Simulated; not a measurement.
Species: Si3+. Configuration: [Ne] 3s1.

Method: scalar-relativistic Kohn-Sham, r2SCAN, spin-polarised, spherical densities, finite nucleus; open shells are filled with parallel spins first; meta-GGA in the generalised Kohn-Sham scheme; Fermi nuclear charge, rms radius 3.1224 fm; computed with a radial shooting solver on a logarithmic mesh with Libxc functionals.

Energy parts (hartree):
total: -287.86634
kinetic: 288.65992
electron-nucleus: -672.61088
Hartree: 116.05077
exchange-correlation: -19.96615

Orbitals (lengths in bohr, moments of r in powers of bohr):
| orbital | occ. | eigenvalue (hartree) | <r> | <1/r> |
|---|---|---|---|---|
| 1s up | 1 | -67.42878 | 0.1113 | 13.64 |
| 1s down | 1 | -67.42162 | 0.1113 | 13.64 |
| 2s up | 1 | -6.60976 | 0.5638 | 2.599 |
| 2s down | 1 | -6.60264 | 0.5642 | 2.596 |
| 2p up | 3 | -4.92789 | 0.5335 | 2.471 |
| 2p down | 3 | -4.91757 | 0.5325 | 2.473 |
| 3s up | 1 | -1.49413 | 1.847 | 0.7359 |

The highest occupied level is 3s up at -40.657 eV. The density falls to 0.001 e/bohr^3 at r = 3.03 bohr. The spin density at the nucleus is 7.414 e/bohr^3 (1s 0.203, 2s 0.167, 3s 7.045). For comparison, the ionisation energy in NIST's Atomic Spectra Database is 45.142 eV (measured). In exact Kohn-Sham theory the highest level is minus the ionisation energy, but local and semilocal functionals leave it too shallow, through self-interaction and a potential that decays too fast; potentials with the right tail come closer. The electron density at the nucleus is 1909 e/bohr^3 (large components only). Spin moment in Bohr magnetons: 1.

Run on one thread of a shared host, so times are rough (Arm Neoverse N1): 0.17 s of CPU time, 0.17 s wall, 18 iterations on 2189 mesh points.
